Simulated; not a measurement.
Input (PBE/def2-TZVP):

Input:
```yaml
crystal:
  periodic: [false, false, false]
  atoms:
    - {symbol: Sn, position_ang: [0.14553194, -0.15056115, 0.26211266]}
    - {symbol: O, position_ang: [0.88741190, 0.19144519, -1.57029064]}
    - {symbol: F, position_ang: [-1.59732138, 0.66627732, -0.06036752]}
basis:
  gaussian:
    orbitals: def2-TZVP
hamiltonian:
  xc: {name: PBE}
magnetization: {spin_polarized: true, initial_magnetization: 1}
relax: {f_tol: 0.003, max_steps: 100}
```

End of the output:

```
relax step   7: F+E_penalty+E_count = -10592.59499416 eV  Δ(F+E_penalty+E_count) = -1.188e-6 eV  max|allowed force component| = 4.520e-4 eV/Å  Δτ_max = 0.0003 Å  (26 SCF iters, accepted)
integrals: 0.03 GiB planned
695 factors; their error is unknown
mean field: 0.32 GiB planned
mean field evaluation 128: about -10570.1525 eV, gradient 7.4e1 eV
mean field evaluation 160: about -10592.2382 eV, gradient 4.9e0 eV
mean field evaluation 192: about -10591.9524 eV, gradient 2.9e0 eV
mean field -10592.59499416 eV, -389.2706861167 hartree, gradient 2.9e-5 eV, S^2 0.755561; 10 other end points of the search recorded, 0 dependent functions left out
the calculation of the forces begins
reference -10592.59503402 eV, -389.2706875813 hartree; 20, 19 occupied and 92, 93 virtual orbitals, 695 factors
Total energy: -10592.59503402 eV, -389.2706875813 hartree
Atom 0 at     0.106751    -0.077678     0.098705 Å, force    -0.000420     0.000157     0.000036 eV/Å
Atom 1 at     1.043103     0.123101    -1.554692 Å, force    -0.000032     0.000015    -0.000006 eV/Å
Atom 2 at    -1.714231     0.661738     0.087441 Å, force     0.000452    -0.000172    -0.000030 eV/Å
Dipole moment:     0.118769    -0.242885     0.556641 e Å
```

It need not be the lowest isomer of its formula.
